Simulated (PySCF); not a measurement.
Stepwise substitution at one centre (Ga N(CH3)2-I). All species are isolated molecules in the gas phase. One relaxed conformer stands for each flexible species; it need not be the lowest. Strings in code marks are SMILES.

The S1 excitation (TDA) from two functionals at the same geometries (PBE0-D3(BJ)/def2-SVP), both in PySCF: PBE-D3(BJ)/def2-TZVP and PBE0-D3(BJ)/def2-TZVP. Excitations are Tamm–Dancoff values on a coarser integration grid. The basis has no diffuse functions, so Rydberg states are missing or too high.

```csv
species,PBE-D3(BJ)/def2-TZVP (eV)
0 of 3 N(CH3)2 replaced by I (`C[N]([Ga]([N](C)C)[N](C)C)C`),4.10
2 of 3 N(CH3)2 replaced by I,3.27
3 of 3 N(CH3)2 replaced by I,3.48
```

### Question
What does PBE0-D3(BJ)/def2-TZVP give for each?

### Answer

- 0 of 3 N(CH3)2 replaced by I (`C[N]([Ga]([N](C)C)[N](C)C)C`): 4.85
- 2 of 3 N(CH3)2 replaced by I: 3.99
- 3 of 3 N(CH3)2 replaced by I: 4.08
Over these rows, drawn at random from the members with no instability flagged (it was tested for open shells, ions and some series alone), PBE minus PBE0-D3(BJ): mean -0.69 eV, from -0.75 eV to -0.60 eV.
